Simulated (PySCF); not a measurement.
Intended: C$_{3}$H$_{6}$O, charge +1, doublet, geometry from GFN2-xTB (a state made from the parent by changing its charge; the spin is typed, not shown lowest), CAMB3LYP/6-31G* (PySCF).

PySCF was given this input:
```python
from pyscf import gto, scf, dft

mol = gto.M(
    atom='''
C    -1.187981   -0.164407   -0.706428
C    -0.012116    0.000682    0.242360
C     1.252559    0.160771   -0.585336
O    -0.070671    0.003979    1.413657
H    -1.279607   -1.237221   -0.903000
H    -1.055255    0.361213   -1.649191
H    -2.076996    0.193541   -0.179144
H     2.084453   -0.193961    0.029985
H     1.214372   -0.370172   -1.533670
H     1.363634    1.232489   -0.777811
''',
    basis='6-31g*',
    charge=1,
    spin=1,
    verbose=4,
)

mf = dft.UKS(mol)
mf.xc = 'camb3lyp'
mf.omega = 0
mf.kernel()
```

It wrote (shortened):

```
PySCF version 2.14.0

[INPUT] verbose = 4
[INPUT] num. atoms = 10
[INPUT] num. electrons = 31
[INPUT] charge = 1
[INPUT] spin (= nelec alpha-beta = 2S) = 1
[INPUT] symmetry False subgroup None
[INPUT] Mole.unit = angstrom
[INPUT] Symbol           X                Y                Z      unit          X                Y                Z       unit  Magmom
[INPUT]  1 C     -1.187981000000  -0.164407000000  -0.706428000000 AA   -2.244958731187  -0.310684202961  -1.334955446724 Bohr   0.0
[INPUT]  2 C     -0.012116000000   0.000682000000   0.242360000000 AA   -0.022895921725   0.001288793217   0.457994023550 Bohr   0.0
[INPUT]  3 C      1.252559000000   0.160771000000  -0.585336000000 AA    2.366993464859   0.303813158772  -1.106124730848 Bohr   0.0
[INPUT]  4 O     -0.070671000000   0.003979000000   1.413657000000 AA   -0.133548834949   0.007519220250   2.671424564074 Bohr   0.0
[INPUT]  5 H     -1.279607000000  -1.237221000000  -0.903000000000 AA   -2.418106777076  -2.338008845561  -1.706422690482 Bohr   0.0
[INPUT]  6 H     -1.055255000000   0.361213000000  -1.649191000000 AA   -1.994142941578   0.682593642633  -3.116519317098 Bohr   0.0
[INPUT]  7 H     -2.076996000000   0.193541000000  -0.179144000000 AA   -3.924953601817   0.365739483874  -0.338533096859 Bohr   0.0
[INPUT]  8 H      2.084453000000  -0.193961000000   0.029985000000 AA    3.939045289528  -0.366533168847   0.056663437845 Bohr   0.0
[INPUT]  9 H      1.214372000000  -0.370172000000  -1.533670000000 AA    2.294830493340  -0.699523698982  -2.898216265462 Bohr   0.0
[INPUT] 10 H      1.363634000000   1.232489000000  -0.777811000000 AA    2.576894794145   2.329066661539  -1.469849766674 Bohr   0.0

nuclear repulsion = 120.605126636489
number of shells = 36
number of NR pGTOs = 132
number of NR cGTOs = 68
basis = 6-31g*
ecp = {}

******** <class 'pyscf.dft.uks.UKS'> ********
method = UKS
initial guess = minao
damping factor = 0
level_shift factor = 0
DIIS = <class 'pyscf.scf.diis.CDIIS'>
diis_start_cycle = 1
diis_space = 8
diis_damp = 0
SCF conv_tol = 1e-09
SCF conv_tol_grad = None
SCF max_cycles = 50
direct_scf = True
direct_scf_tol = 1e-13
number electrons alpha = 16  beta = 15
XC library pyscf.dft.libxc version 7.1.2
    S. Lehtola, C. Steigemann, M. J. T. Oliveira, and M. A. L. Marques,  SoftwareX 7, 1–5 (2018)
XC functionals = camb3lyp
    T. Yanai, D. P. Tew, and N. C. Handy,  Chem. Phys. Lett. 393, 51 (2004)
radial grids:
    Treutler-Ahlrichs [JCP 102, 346 (1995); DOI:10.1063/1.469408] (M4) radial grids

becke partition: Becke, JCP 88, 2547 (1988); DOI:10.1063/1.454033
pruning grids: <function nwchem_prune>
grids dens level: 3
symmetrized grids: False
atomic radii adjust function: <function treutler_atomic_radii_adjust>
small_rho_cutoff = 0
Set gradient conv threshold to 3.16228e-05
tot grids = 115288
init E= -202.846613907041

cycle= 1 E= -201.861301575661  delta_E= 0.985  |g|= 0.724  |ddm|=    2
cycle= 2 E= -201.592236019058  delta_E= 0.269  |g|= 1.16  |ddm|= 1.17
cycle= 3 E= -202.121708226714  delta_E= -0.529  |g|= 0.0724  |ddm|= 0.712
cycle= 4 E= -202.131785950425  delta_E= -0.0101  |g|= 0.063  |ddm|= 0.132
cycle= 5 E= -202.138075641975  delta_E= -0.00629  |g|= 0.0475  |ddm|= 0.0883
cycle= 6 E= -202.14586119759  delta_E= -0.00779  |g|= 0.0271  |ddm|= 0.148
cycle= 7 E= -202.148397614124  delta_E= -0.00254  |g|= 0.0061  |ddm|= 0.121
cycle= 8 E= -202.148388303806  delta_E= 9.31e-06  |g|= 0.00629  |ddm|= 0.0169
cycle= 9 E= -202.148450001775  delta_E= -6.17e-05  |g|= 0.00129  |ddm|= 0.0182
cycle= 10 E= -202.148452942349  delta_E= -2.94e-06  |g|= 0.000544  |ddm|= 0.00276
cycle= 11 E= -202.148453425349  delta_E= -4.83e-07  |g|= 0.000397  |ddm|= 0.00167
cycle= 12 E= -202.14845365055  delta_E= -2.25e-07  |g|= 0.000126  |ddm|= 0.00101
cycle= 13 E= -202.148453692745  delta_E= -4.22e-08  |g|= 7.71e-05  |ddm|= 0.000371
cycle= 14 E= -202.148453713168  delta_E= -2.04e-08  |g|= 4.36e-05  |ddm|= 0.000232
cycle= 15 E= -202.148453722582  delta_E= -9.41e-09  |g|= 2.6e-05  |ddm|= 0.000162
cycle= 16 E= -202.148453728031  delta_E= -5.45e-09  |g|= 1.1e-05  |ddm|= 0.000176
cycle= 17 E= -202.148453728833  delta_E= -8.03e-10  |g|= 4.34e-06  |ddm|= 7.57e-05
Extra cycle  E= -202.148453728868  delta_E= -3.43e-11  |g|= 2.91e-06  |ddm|= 6.94e-06
converged SCF energy = -202.148453728868  <S^2> = 0.78150625  2S+1 = 2.0312619
```

Q: Find the mistake and give the fix.

A: mf.omega = 0 was set on a range-separated functional. The run ends without an error, but with the wrong result: -202.14845 Eh against -192.69455 Eh for the correct input (-9.45 Eh). Signs: <S^2> 0.78 in place of 0.76. Mend: drop the line.
```diff
 mf.xc = 'camb3lyp'
-mf.omega = 0
 mf.kernel()
```
